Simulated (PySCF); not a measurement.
Someone meant to run CASSCF(10,8)/STO-3G (PySCF) on C₂H₁₀O₃Si₂ (SMILES O[Si](O)(O)CC[SiH3]), singlet, geometry from GFN2-xTB.

Input for PySCF:
```python
from pyscf import gto, scf, mcscf
import numpy

mol = gto.Mole()
mol.atom = '''
    Si    3.17969480    0.02792697   -0.63461602
    C     1.38479690    0.55760680   -0.32128234
    C     0.45289705   -0.62995970   -0.06242428
    Si   -1.34003506   -0.09866039    0.26936202
    O    -1.88212787    0.64325129   -1.07256672
    O    -1.48297272    0.96679769    1.49249185
    O    -2.27420721   -1.37596668    0.69188317
    H     3.24309318   -0.85072908   -1.80647810
    H     4.01524120    1.20929025   -0.86584580
    H     3.69012433   -0.70334906    0.53022084
    H     1.33678594    1.23871225    0.53046883
    H     1.00476540    1.11753307   -1.17711375
    H     0.48948359   -1.29873550   -0.92384494
    H     0.83303179   -1.20657938    0.78359697
    H    -2.36547899    1.46020226   -0.98396622
    H    -1.45645402    0.63826936    2.38610082
    H    -2.45753042   -2.05288760    0.04819081
'''
mol.basis = 'sto-3g'
mol.verbose = 4
mol.build()

mf = scf.RHF(mol)
mf.kernel()
mc = mcscf.CASSCF(mf, 8, 10)
mc.fix_spin_(ss=0.0)
mc.max_cycle_macro = 1
mc.kernel()
occ = numpy.linalg.eigvalsh(mc.fcisolver.make_rdm1(mc.ci, mc.ncas, mc.nelecas))[::-1]
ss = mc.fcisolver.spin_square(mc.ci, mc.ncas, mc.nelecas)[0]
print('natural occupations', occ.round(4), ' <S^2>', round(ss, 4))
```

Output, abridged:

```
max_cycle_macro = 1
max_cycle_micro = 4
conv_tol = 1e-07
conv_tol_grad = None
orbital rotation max_stepsize = 0.02
orbital rotation threshold for CI restart = 0.01
augmented hessian ah_max_cycle = 30
augmented hessian ah_conv_tol = 1e-12
augmented hessian ah_linear dependence = 1e-14
augmented hessian ah_level shift = 1e-08
augmented hessian ah_start_tol = 2.5
augmented hessian ah_start_cycle = 3
augmented hessian ah_grad_trust_region = 3
kf_trust_region = 3
kf_interval = 4
ci_response_space = 4
ci_grad_trust_region = 3
with_dep4 0
natorb = False
canonicalization = True
sorting_mo_energy = False
ao2mo_level = 2
internal_rotation = False
******** <class 'pyscf.fci.addons.SpinPenaltyFCISolver'> ********
max. cycles = 50
conv_tol = 1e-08
davidson only = True
linear dependence = 1e-12
level shift = 0.001
max iter space = 12
nroots = 1
pspace_size = 400
spin = None
CASCI E = -873.452344010357  S^2 = 0.0000000
Set conv_tol_grad to 0.000316228
macro iter   1 ( 21 JK    4 micro), CASSCF E = -873.460974159919  dE = -8.63014956e-03  S^2 = 0.0000000
               |grad[o]|=0.0111  |grad[c]|=0.123  |ddm|=0.0399  |maxRot[o]|=0.261
1-step CASSCF not converged,   1 macro ( 21 JK   4 micro) steps
CASSCF canonicalization
Density matrix diagonal elements [1.99423932 1.99235334 1.99897936 1.99741318 1.99610733 0.0076592
 0.00618717 0.0070611 ]
CASSCF energy = -873.460974159919
CASCI E = -873.460974159919  E(CI) = -19.2543242359267  S^2 = 0.0000000
natural occupations [1.9993e+00 1.9991e+00 1.9968e+00 1.9959e+00 1.9882e+00 1.3300e-02
 5.4000e-03 1.9000e-03]  <S^2> 0.0
```

Why isn't this the intended calculation, and what should change?

max_cycle_macro is too small. The run doesn't converge: `1-step CASSCF not converged,   1 macro ( 21 JK   4 micro) steps`. Mend: leave the default.
```diff
 mc.fix_spin_(ss=0.0)
-mc.max_cycle_macro = 1
 mc.kernel()
```
The mended run converges to -873.49036 Eh.
